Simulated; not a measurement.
All-electron atom: Lr21+ in [Hg] 5f2 (the NIST ground configuration). Method: non-relativistic Kohn-Sham, LB94 model potential, spin-polarised, spherical densities, point nucleus; open shells are filled with parallel spins first (spin-orbit coupling, left out, can overturn this in heavy ions); relativity is left out, which matters for an element this heavy; computed with a radial shooting solver on a logarithmic mesh with Libxc functionals.

Normalised radial functions P(r) = r R(r), r in bohr:

r            5p up  6s down
0.0008561   0.0021   0.0466
0.0009808   0.0028   0.0527
0.001133    0.0037   0.0599
0.001298    0.0048   0.0674
0.001499    0.0063   0.0762
0.001717    0.0082   0.0852
0.001983    0.0107   0.0956
0.002272    0.0139   0.1061
0.002624    0.0182   0.1178
0.003006    0.0234   0.1293
0.003472    0.0304   0.1415
0.003977    0.0389   0.1528
0.004593    0.0502   0.1639
0.005263    0.0636   0.1729
0.006078    0.0813   0.1799
0.006963    0.1017   0.1831
0.008042    0.1280   0.1816
0.009213    0.1577   0.1741
0.01064     0.1946   0.1583
0.01219     0.2344   0.1346
0.01408     0.2813   0.0989
0.01613     0.3284   0.0549
0.01863     0.3786  -0.0021
0.02134     0.4224  -0.0639
0.02465     0.4587  -0.1337
0.02824     0.4763  -0.1976
0.03261     0.4681  -0.2545
0.03736     0.4261  -0.2878
0.04315     0.3371  -0.2902
0.04943     0.2072  -0.2522
0.05709     0.0248  -0.1648
0.06541    -0.1765  -0.0415
0.07554    -0.3927   0.1161
0.08654    -0.5623   0.2632
0.09995    -0.6577   0.3776
0.1145     -0.6275   0.4085
0.1322     -0.4434   0.3302
0.1515     -0.1362   0.1497
0.175       0.2723  -0.1169
0.2005      0.6429  -0.3692
0.2315      0.8975  -0.5403
0.2652      0.9110  -0.5334
0.3063      0.6389  -0.3163
0.3509      0.1482   0.0426
0.4053     -0.4936   0.4579
0.4643     -1.0551   0.7282
0.5363     -1.4477   0.7468
0.6144     -1.5536   0.4701
0.7096     -1.4006  -0.0580
0.8129     -1.0924  -0.6158
0.9388     -0.7173  -1.0663
1.076      -0.4126  -1.2313
1.242      -0.1921  -1.1179
1.423      -0.0774  -0.8349
1.644      -0.0236  -0.4975
1.883      -0.0061  -0.2480
2.175      -0.0011  -0.0934
2.491      -0.0002  -0.0289
2.877      0.0000  -0.0062
3.297      0.0000  -0.0010

5p up: eigenvalue -759.89 eV, 3 radial nodes at r = 0.0581, 0.159, 0.363 bohr, <r> = 0.626 bohr, 90 % of the charge inside 0.879 bohr. 6s down: eigenvalue -432.53 eV, 5 radial nodes at r = 0.0185, 0.0680, 0.165, 0.346, 0.700 bohr, <r> = 1.08 bohr, 90 % of the charge inside 1.49 bohr.

The run behind this needed 0.23 s of wall time on one thread (processor not recorded).
